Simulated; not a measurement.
Isolated molecules relaxed with PBE0-D4/def2-TZVP; ΔE leaves out vibrations. CCSD(T)/CBS adds triple-zeta CCSD(T) − MP2 to the extrapolated MP2 energy (def2 sets, frozen cores). Functionals use def2-TZVPP. B3LYP here is the variant with VWN-RPA as its local correlation; programs differ in this. Each species was taken in one conformer, which may not be the lowest.

`B[SiH2][CH]1[NH][AlH]1` + `B[SiH2]O` → `BO[SiH2]B` + `[SiH3][CH]1[NH][AlH]1`  (cleavage of the B–Si bond)

(1) Is it downhill or uphill in electronic energy at CCSD(T)/CBS, and by how much? (Best estimate.)

(2) What do these levels give: r2SCAN-D4, B2PLYP, r2SCAN, B3LYP, CCSD/def2-TZVPP, MP2/CBS(def2)? (Estimate.)

Largest T1 diagnostic among the species: 0.015.

Results:

(1) The calculation gave: Downhill: ΔE = -1.74 eV.

(2) The program gave: r2SCAN-D4 -1.71, B2PLYP -1.82, r2SCAN -1.71, B3LYP -1.80, CCSD/def2-TZVPP -1.77, MP2/CBS(def2) -1.79 eV.

From PBE to PBE0 (25 % exact exchange), in def2-TZVPP and without D4, ΔE moves by −0.05 eV. In def2-TZVPP, CCSD(T) changes the Hartree–Fock value by +0.16 eV (the triples alone add +0.01 eV) and MP2 changes it by +0.11 eV.

Wall-clock times of runs on species here (8 to 12 atoms): PBE0-D4/def2-TZVPP single point (4 runs), 2 to 4.4 s each on 2 to 4 threads; PBE0-D4/def2-TZVP vibrational analysis (3 runs), 49 s to 2.3 min each on 2 threads. They ran on various Arm Neoverse and Intel Xeon processors. The hosts were shared with other jobs. The program was a development build.
